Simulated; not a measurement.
All-electron atom: Rn7+ in [Xe] 4f14 5d10 6s1.

Method: scalar-relativistic Kohn-Sham, PBEsol, spin-polarised, spherical densities, point nucleus; open shells are filled with parallel spins first (spin-orbit coupling, left out, can overturn this in heavy ions); computed with a radial shooting solver on a logarithmic mesh with Libxc functionals.

Energy parts (eV):
part                       energy
total                  -640539.08
kinetic                 735124.76
electron-nucleus      -1600951.85
Hartree                 236465.68
exchange-correlation    -11177.66

Orbitals (lengths in bohr, moments of r in powers of bohr; r(max) is where P^2 peaks; r(90%) holds 90 % of the orbital's charge):
orbital,occ.,eigenvalue (eV),r(90%),r(max),<1/r>
1s up,1,-98708.68,0.0277,0.009118,109.5
1s down,1,-98708.62,0.0277,0.009118,109.5
2s up,1,-18046.42,0.0985,0.05340,25.74
2s down,1,-18046.39,0.0985,0.05340,25.74
2p up,3,-15310.96,0.0948,0.04491,22.18
2p down,3,-15310.93,0.0948,0.04491,22.18
3s up,1,-4491.744,0.239,0.1507,9.523
3s down,1,-4491.709,0.239,0.1507,9.523
3p up,3,-3718.650,0.248,0.1519,8.504
3p down,3,-3718.616,0.248,0.1519,8.504
3d up,5,-2979.439,0.233,0.1239,7.948
3d down,5,-2979.408,0.233,0.1239,7.948
4s up,1,-1136.868,0.510,0.3374,4.127
4s down,1,-1136.815,0.510,0.3374,4.127
4p up,3,-883.8066,0.552,0.3577,3.680
4p down,3,-883.7470,0.552,0.3577,3.680
4d up,5,-606.3562,0.592,0.3622,3.318
4d down,5,-606.2888,0.592,0.3622,3.318
4f up,7,-303.8882,0.638,0.3205,2.953
4f down,7,-303.8168,0.638,0.3205,2.953
5s up,1,-287.8714,1.09,0.7186,1.797
5s down,1,-287.7355,1.09,0.7187,1.798
5p up,3,-213.6180,1.24,0.7993,1.551
5p down,3,-213.4157,1.24,0.7992,1.553
5d up,5,-131.0495,1.53,0.9296,1.249
5d down,5,-130.5773,1.52,0.9280,1.254
6s up,1,-99.1168,2.30,1.549,0.7972
6s down,0,-97.7072,2.30,1.545,0.7987
6p up,0,-78.9971,2.66,1.789,0.6835
6p down,0,-77.5932,2.67,1.791,0.6817
7s up,0,-50.2830,4.12,2.987,0.4406

The highest occupied level is 6s up at -99.117 eV. The density falls to 0.001 e/bohr^3 at r = 2.78 bohr. Spin moment in Bohr magnetons: 1. For comparison, the ionisation energy in NIST's Atomic Spectra Database is 102 eV (theoretical). In exact Kohn-Sham theory the highest level is minus the ionisation energy, but local and semilocal functionals leave it too shallow, through self-interaction and a potential that decays too fast; potentials with the right tail come closer.

Time and hardware: the calculation behind this needed 0.31 s of wall time on one thread (processor not recorded).
